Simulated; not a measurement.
Reactions of CH$_{2}$InNO (`O=C=[N][InH2]`).

Program: an electronic-structure code. Geometries: PBE0-D4/def2-TZVP. ΔE: electronic, gas phase. CBS: MP2 limit from def2 TZ/QZ plus the TZ coupled-cluster correction, frozen cores. This one scheme is used for every species. Elements past krypton have def2 core potentials. For Ga, Ge, I, In outer-core shells are correlated without core-valence functions, which leaves a few kJ/mol of doubt a bond. Scalar relativity is left out up to krypton. One conformer a species, not always the lowest. Close contacts that the SMILES don't draw, and that count in the energies: Al···Cl 2.46 Å in `Cl[CH2][AlH][Cl]`.

Question: Order these by ΔE at CCSD(T)/CBS, lowest first. (Best estimate.)
A. `O=C=[N][InH2]` + H₂S → `[SH][InH2]` + `N=C=O`
B. `O=C=[N][InH2]` + `[F][GeH]([Cl])[I]` → `[InH2][I]` + `O=C=[N][GeH]([F])[Cl]`
C. `O=C=[N][InH2]` + `C[CH2][GaH][Cl]` → `C[CH2][InH2]` + `O=C=[N][GaH][Cl]`
D. `O=C=[N][InH2]` + dimethylamine → `C[N](C)[InH2]` + `N=C=O`
E. `O=C=[N][InH2]` + `Cl[CH2][AlH][Cl]` → `O=C=[N][InH][Cl]` + `[AlH2][CH2]Cl`

Answer: B (-0.50 eV), A (-0.19 eV), C (+0.21 eV), D (+0.59 eV), E (+0.71 eV).

Largest T1 diagnostic: 0.018, for `N=C=O`.

Wall-clock times of runs on species here (3 to 12 atoms): PBE0-D4/def2-TZVP relaxation (15 runs), 0.6 to 65 s each; PBE0-D4/def2-TZVP vibrational analysis (15 runs), 2.9 s to 3.6 min each. They ran on 2 to 4 threads of various Arm Neoverse and Intel Xeon processors (where recorded). Some hosts were shared, so the times are rough. The program was a development build.
